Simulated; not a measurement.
PBE against CCSD(T) for [BH3N]+. Each level is taken at its own relaxed geometries (where no basis is named, def2-TZVP; correlated levels with the program's default frozen cores; DFT functionals carry a dispersion term only where D3 is named; B3LYP without a tag has the VWN-RPA local term).

The structure compared is the lowest at CCSD(T) among those that both levels reach and that pass the checks made (modes over 15 cm⁻¹, clear bonding, no singlet with degenerate open orbitals and, where defined, T1 under 0.022 for singlets or 0.03 for open shells and <S²> within 0.1 of the pure value). Its geometry at CCSD(T):

```xyz
5

B      0.7740    -0.1020    -0.0188
N     -0.5343     0.0705     0.0130
H      1.9371    -0.2554    -0.0471
H     -0.9749     0.9846     0.1370
H     -1.2020    -0.6975    -0.0841
```
Charge +1, spin multiplicity 1.

```tsv
quantity	B3LYP/6-31G*	HF/STO-3G	PBE	r2SCAN	r2SCANh	B3LYP (VWN5)	MP2	CCSD(T)	PBE − CCSD(T)
mean B–H bond of the singlet (Å)	1.173	1.168	1.179	1.171	1.170	1.169	1.170	1.174	+0.006
mean N–B bond of the singlet (Å)	1.320	1.314	1.319	1.312	1.310	1.312	1.318	1.320	-0.001
mean N–H bond of the singlet (Å)	1.025	1.035	1.029	1.021	1.019	1.022	1.021	1.022	+0.007
highest mode of the singlet (cm⁻¹)	3524	4023	3434	3519	3549	3498	3536	3518	-84
harmonic zero-point energy of the singlet (kcal/mol)	22.76	25.95	22.04	22.60	22.77	22.62	22.70	22.57	-0.53
```

Singlets are restricted at MP2, CCSD(T). Singlets are unrestricted at B3LYP/6-31G*, HF/STO-3G, PBE, r2SCAN, r2SCANh, B3LYP (VWN5). CCSD(T) started from a stationary point reached with r2SCANh/def2-TZVP; MP2 started from a stationary point reached with r2SCANh/def2-TZVP. Only some starts were tried; other isomers or loose complexes may lie lower. Multiplicity 3 is left out (unconverged or unlike at the two levels, or too high above the lowest end found). Modes are matched by rank, not by symmetry. 

CCSD(T) is a level with limits of its own, so these are differences from it and not errors. Differences are taken before rounding.
Bonds are judged by distance (1.2 times the sum of covalent radii, 1.32 for bridging hydrogen, 1.5 where pieces are held stiffly; atoms across a flat four-ring of two O, N, S or halogen bridges, and doubly bridged s-block atoms, are not joined).
